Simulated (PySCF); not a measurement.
## Spinor energies of Ac⁵⁰⁺ (actinium, charge +50)

Start: [Kr] 4d3; 4d3/2 filled at m_j = -1/2, +1/2, +3/2. Calculated with PySCF 2.14 in an even-tempered Gaussian basis (16 s from 7.4 bohr⁻², ratio 2.8; 14 p from 9.6 bohr⁻², ratio 2.8; 9 d from 9.6 bohr⁻², ratio 2.8; 3 f from 36 bohr⁻², ratio 3): generalised Hartree-Fock with the X2C-1e Hamiltonian and a Gaussian nucleus; one run each with spin-orbit coupling (SO) switched off, then screened by Boettger's factors.

```tsv
spinor shell	electrons	ε, spin-free (eV)	ε, screened SO (eV)	weight of nominal j (screened SO)	rms radius, screened SO (bohr)
1s1/2	2	-109991.2	-109922.9	1.000	0.0161
2s1/2	2	-22576.6	-22552.6	1.000	0.0650
2p1/2	2	-19416.1	-21801.0	1.000	0.0546
2p3/2	4	-19416.1	-18539.6	1.000	0.0637
3s1/2	2	-7556.9	-7547.3	1.000	0.164
3p1/2	2	-6650.3	-7212.9	1.000	0.156
3p3/2	4	-6650.3	-6434.6	1.000	0.173
3d3/2	4	-5824.2	-5919.4	1.000	0.150
3d5/2	6	-5824.2	-5751.7	1.000	0.155
4s1/2	2	-3449.7	-3445.8	1.000	0.343
4p1/2	2	-3116.7	-3308.4	1.000	0.338
4p3/2	4	-3116.7	-3041.3	1.000	0.367
4d3/2	3	-2813.2	-2837.1	0.999	0.348
```

```
   quantity     spin-free   screened SO
E (hartree)  -23871.95463  -23942.23434
        M_J           3/2           3/2
       ⟨J²⟩         6.751         3.756
       ⟨L²⟩        12.001         7.649
       ⟨S²⟩         3.750         2.187
```

Each row is a mean over spinors that exchange with the open shell spreads, by up to 16.160 eV (4p1/2).

Breit and QED terms are absent; they matter most for the inner s and p1/2 levels.

Densities and radii are taken from the X2C orbitals without a picture-change correction, which distorts them close to the nucleus.

Without spin-orbit coupling the j labels of p, d and f shells carry no meaning; the spin-free column gives the mean over the occupied spinors of each nl shell, and its ⟨J²⟩ belongs to a mixture of degenerate components.

Run times: of two timed runs behind this, the shorter took 5.1 s of wall time and the longer 12 s, on one thread of Intel Xeon 6975P-C. The hosts were shared with other jobs, which can slow a run. Work shared with other runs, such as the integrals, isn't counted.
